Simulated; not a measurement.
All-electron atom: Ac2.75+ in [Hg] 7s2 6p(up 2.25, down 2) (fractional occupations, a model configuration). Method: scalar-relativistic Kohn-Sham, PBE, spin-polarised, spherical densities, finite nucleus; Fermi nuclear charge, rms radius 5.6697 fm; computed with a radial shooting solver on a logarithmic mesh with Libxc functionals.

Normalised radial functions P(r) = r R(r), r in bohr:

r         5d down    6s up    6p up
0.001222   0.0000   0.0672   0.0026
0.001959   0.0001   0.0885   0.0056
0.003116   0.0004   0.1098   0.0117
0.004995   0.0015   0.1235   0.0241
0.007945   0.0049   0.1130   0.0474
0.01274    0.0163   0.0548   0.0870
0.02026    0.0493  -0.0586   0.1365
0.03248    0.1345  -0.1748   0.1597
0.05165    0.2939  -0.1327   0.0754
0.08281    0.4473   0.1439  -0.1378
0.1317     0.2695   0.2288  -0.1979
0.2111    -0.3910  -0.2418   0.1649
0.3358    -0.5703  -0.1965   0.2412
0.5384     0.4734   0.5229  -0.3755
0.8562     1.1898  -0.0676  -0.2005
1.373      0.6603  -0.9645   0.7341
2.183      0.1193  -0.5512   0.7246
3.5        0.0047  -0.0722   0.1832
5.567      0.0000  -0.0015   0.0099
8.924      0.0000  0.0000   0.0000

5d down: eigenvalue -107.93 eV, 2 radial nodes at r = 0.163, 0.452 bohr, <r> = 0.957 bohr, 90 % of the charge inside 1.40 bohr. 6s up: eigenvalue -66.763 eV, 5 radial nodes at r = 0.0163, 0.0666, 0.171, 0.379, 0.834 bohr, <r> = 1.56 bohr, 90 % of the charge inside 2.21 bohr. 6p up: eigenvalue -44.956 eV, 4 radial nodes at r = 0.0622, 0.177, 0.411, 0.947 bohr, <r> = 1.87 bohr, 90 % of the charge inside 2.67 bohr.

Run time: the calculation behind this needed 0.3 s (wall time) on one thread (processor not recorded).
